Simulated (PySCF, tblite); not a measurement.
Isomers of C8H11ClO. Method: GFN2-xTB as coded in tblite; computed harmonic values from a numerical Hessian at the method's own geometry, unscaled. Errors from tens to a few hundred cm⁻¹ against measured bands are possible. One conformer each.

Electronic energies: PBE0/pcSseg-1 single points on the GFN2-xTB geometries (PySCF, gas phase).

```csv
SMILES,"electronic energy, lowest = 0 (kcal/mol)"
C=C[C@@]1(C)C[C@@]1(C)C(=O)Cl,2.7
C=C/C(C)=C(\CC)C(=O)Cl,0.0
C=C[C@@H]1C[C@]1(CC)C(=O)Cl,3.4
C=C[C@@]1(CC)C[C@H]1C(=O)Cl,1.9
C=C/C(C(=O)Cl)=C(\C)CC,1.7
C=C[C@@]1(C(=O)Cl)CC1(C)C,2.8
```

**Question.** How do GFN2-xTB zero-point energies change the relative energies?

**Answer.** 
```json
{"SMILES": "C=C/C(C)=C(\\CC)C(=O)Cl", "ZPE (kcal/mol)": "105.1", "of it from modes above 1550 cm⁻¹": "55.1", "electronic (kcal/mol)": "0.0", "with ZPE, lowest = 0 (kcal/mol)": "0.0", "lowest mode (cm⁻¹)": "27", "rings": "0"}
{"SMILES": "C=C/C(C(=O)Cl)=C(\\C)CC", "ZPE (kcal/mol)": "104.9", "of it from modes above 1550 cm⁻¹": "55.1", "electronic (kcal/mol)": "1.7", "with ZPE, lowest = 0 (kcal/mol)": "1.5", "lowest mode (cm⁻¹)": "29", "rings": "0"}
{"SMILES": "C=C[C@@]1(CC)C[C@H]1C(=O)Cl", "ZPE (kcal/mol)": "105.8", "of it from modes above 1550 cm⁻¹": "53.2", "electronic (kcal/mol)": "1.9", "with ZPE, lowest = 0 (kcal/mol)": "2.6", "lowest mode (cm⁻¹)": "38", "rings": "1"}
{"SMILES": "C=C[C@@]1(C)C[C@@]1(C)C(=O)Cl", "ZPE (kcal/mol)": "105.4", "of it from modes above 1550 cm⁻¹": "53.3", "electronic (kcal/mol)": "2.7", "with ZPE, lowest = 0 (kcal/mol)": "3.1", "lowest mode (cm⁻¹)": "38", "rings": "1"}
{"SMILES": "C=C[C@@]1(C(=O)Cl)CC1(C)C", "ZPE (kcal/mol)": "105.2", "of it from modes above 1550 cm⁻¹": "53.2", "electronic (kcal/mol)": "2.8", "with ZPE, lowest = 0 (kcal/mol)": "2.9", "lowest mode (cm⁻¹)": "44", "rings": "1"}
{"SMILES": "C=C[C@@H]1C[C@]1(CC)C(=O)Cl", "ZPE (kcal/mol)": "105.8", "of it from modes above 1550 cm⁻¹": "53.1", "electronic (kcal/mol)": "3.4", "with ZPE, lowest = 0 (kcal/mol)": "4.1", "lowest mode (cm⁻¹)": "37", "rings": "1"}
```

The zero-point energies span 0.9 kcal/mol, from `C=C/C(C(=O)Cl)=C(\C)CC` to `C=C[C@@H]1C[C@]1(CC)C(=O)Cl`. The lowest isomer stays, but the order above it changes.

**Question.** And how do the electronic energies of GFN2-xTB itself compare?

**Answer.** `C=C/C(C)=C(\CC)C(=O)Cl` 2.4; `C=C/C(C(=O)Cl)=C(\C)CC` 2.8; `C=C[C@@]1(CC)C[C@H]1C(=O)Cl` 1.7; `C=C[C@@]1(C)C[C@@]1(C)C(=O)Cl` 0.8; `C=C[C@@]1(C(=O)Cl)CC1(C)C` 0.0; `C=C[C@@H]1C[C@]1(CC)C(=O)Cl` 1.9 kcal/mol, lowest = 0. Against the energies above, taken from the same isomer `C=C/C(C)=C(\CC)C(=O)Cl`, the largest difference is 5.2 kcal/mol.

**Question.** What do entropy and thermal enthalpy add at 298.15 K and 1 bar (rigid rotor, harmonic oscillator, one conformer each)?

**Answer.** 
```csv
SMILES,point group,symmetry number,S (cal/(mol K)),H − H(0) (kcal/mol),ZPE + H − H(0) − TS (kcal/mol)
C=C/C(C)=C(\CC)C(=O)Cl,C1,1,108.5,7.99,80.7
C=C/C(C(=O)Cl)=C(\C)CC,C1,1,109.6,8.16,80.3
C=C[C@@]1(CC)C[C@H]1C(=O)Cl,C1,1,105.2,7.60,82.0
C=C[C@@]1(C)C[C@@]1(C)C(=O)Cl,C1,1,104.2,7.66,82.0
C=C[C@@]1(C(=O)Cl)CC1(C)C,C1,1,104.6,7.75,81.7
C=C[C@@H]1C[C@]1(CC)C(=O)Cl,C1,1,104.0,7.54,82.3
```

Wall times with 21 atoms in the input, where recorded: PBE0/pcSseg-1 NMR shielding in PySCF (6 runs), 44 s to 3.2 min each. They ran on one thread of Arm Neoverse V1 or Arm Neoverse V2 (where recorded). The times give a sense of scale. Some hosts were shared, so the times are rough.
